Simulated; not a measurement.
Start from `[SiH3][CH2][AlH][CH2]Cl` and change one atom or group to get `[NH2][AlH][CH2][SiH3]`.

PBE0-D4/def2-TZVP geometries, multiplicity 1. Each molecule was computed in one conformer, which needn't be the lowest. `[SiH3][CH2][AlH][CH2]Cl` holds a close contact that its SMILES doesn't draw: Cl···Al 2.48 Å.

```tsv
property	`[SiH3][CH2][AlH][CH2]Cl`
size of the dipole moment (ωB97M-V/def2-TZVPP) / D	0.90
HOMO energy (PBE/def2-TZVPP) / eV	-6.67
HOMO energy (B3LYP/def2-TZVPP) / eV	-7.70
LUMO energy (ωB97M-V/def2-TZVPP) / eV	0.95
LUMO energy (PBE0/def2-TZVPP) / eV	-0.68
LUMO energy (PBE/def2-TZVPP) / eV	-1.56
```

(1) Give the same properties after the change, and the shifts. (An estimate is asked.)

## Answers

(1) The calculation gave: 
```tsv
property	`[NH2][AlH][CH2][SiH3]`	shift
size of the dipole moment (ωB97M-V/def2-TZVPP) / D	0.94	0.04
HOMO energy (PBE/def2-TZVPP) / eV	-6.14	0.53
HOMO energy (B3LYP/def2-TZVPP) / eV	-7.25	0.45
LUMO energy (ωB97M-V/def2-TZVPP) / eV	1.18	0.23
LUMO energy (PBE0/def2-TZVPP) / eV	-0.40	0.28
LUMO energy (PBE/def2-TZVPP) / eV	-1.16	0.40
```

With PBE0 the HOMO rises by 0.43 eV and the LUMO rises by 0.28 eV, so the gap narrows by about 0.15 eV. PBE moves the HOMO by 0.53 eV and ωB97M-V by 0.23 eV. Dipoles are sizes alone; their direction can turn.

B3LYP here is the variant with VWN-RPA as its local correlation; programs differ in this.

Positive LUMOs are unbound, so they and the gaps depend on the basis.

Wall-clock times of runs on species here (12 to 13 atoms): PBE0-D4/def2-TZVPP single point (2 runs), 1.6 to 3.6 s each; B97M-V/def2-TZVPP single point, 6 s; wB97M-V/def2-TZVPP single point (2 runs), 5.5 to 10 s each; PBE0-D4/def2-TZVP relaxation (2 runs), 60 s to 1.9 min each; PBE0-D4/def2-TZVP vibrational analysis, 2.4 min. They ran on 4 threads of AMD EPYC 9R45 or virtual AMD Turin. The hosts were shared, so the times are rough. The program was a development build.
